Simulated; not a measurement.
Reaction (formal exchange of groups at a C–Si bond): `S=C[SiH2]S` + `C#CC` → `CC#CC=S` + `[SiH3]S`

Program: an electronic-structure code. Geometries: PBE0-D4/def2-TZVP. ΔE: electronic, gas phase. CBS: MP2 limit from def2 TZ/QZ plus the TZ coupled-cluster correction, frozen cores. This one scheme is used for every species. DFT in def2-TZVPP. One conformer a species, not always the lowest.

| species | CAM-B3LYP-D4 energy (Eh) |
| --- | --- |
| `S=C[SiH2]S` | -1126.44230 |
| `C#CC` | -116.63238 |
| `CC#CC=S` | -552.93108 |
| `[SiH3]S` | -690.14540 |

(1) Work out ΔE.

(2) What do rigid-rotor, harmonic-oscillator terms from PBE0-D4/def2-TZVP frequencies (298.15 K, 1 bar) make of the CCSD(T)/CBS value? (Estimate.)

Largest T1 diagnostic among the species: 0.016.

## Answers

(1) ΔE = (-552.93108) + (-690.14540) − (-1126.44230) − (-116.63238) = -0.00180 Eh = -0.05 eV. CCSD(T)/CBS gives +0.06 eV.

(2) The calculation gave: ΔZPE = -0.03 eV, ΔH = +0.03 eV, ΔS = 22 J/(mol·K), ΔG = -0.04 eV. Modes under 50 cm⁻¹ make the entropy rough.

At CCSD(T), def2-SVP lies −0.19 eV from the extrapolated value and def2-TZVPP −0.04 eV. From BLYP to BHLYP (50 % exact exchange), in def2-TZVPP and without D4, ΔE moves by +0.12 eV. The D4 term adds +0.05 eV with B3LYP and +0.03 eV with PBE0; it sums over pairs of atoms, weighted by their polarisabilities, and B3LYP, whose exchange is more repulsive, gets the larger term.

B3LYP here is the variant with VWN-RPA as its local correlation; programs differ in this.

Wall times of runs on species here (6 to 9 atoms): CCSD(T)/def2-SVP single point (4 runs), 0.45 to 6.5 s each; CAM-B3LYP-D4/def2-TZVPP single point (4 runs), 0.85 to 5.5 s each; PBE0-D4/def2-TZVP relaxation (4 runs), 4.9 to 50 s each; PBE0-D4/def2-TZVP vibrational analysis (4 runs), 21 s to 3.3 min each. They ran on 2 to 4 threads of Arm Neoverse V1 or Arm Neoverse V2 (where recorded). Some hosts were shared with other jobs. The program was a development build.
